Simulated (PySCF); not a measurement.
**Electron correlation in As (arsenic, neutral)**

[Ar] 3d10 4s1 4p3 5s1, high-spin 6S determinant (an excited configuration). All numbers are calculated (PySCF 2.14, scalar relativity through the core potential, in aug-cc-pwCVTZ-PP with ECP10MDF (8s7p6d4f1g, 96 functions)). Frozen: 3s2 3p6 3d10; 5 electrons correlated.

| level | correlation energy (mhartree) |
| --- | --- |
| CCSD | -35.25 |
| (T) | -0.72 |
| CCSD(T) | -35.97 |

Diagnostics: T1 = 0.0098, D1 = 0.0302, largest double amplitude 0.028.

The outer electron is Rydberg-like, and this basis confines it to a smaller radius and binds it less than a complete one would.

Cost of the coupled-cluster step: roughly 14 core-seconds, for 5 correlated electrons.
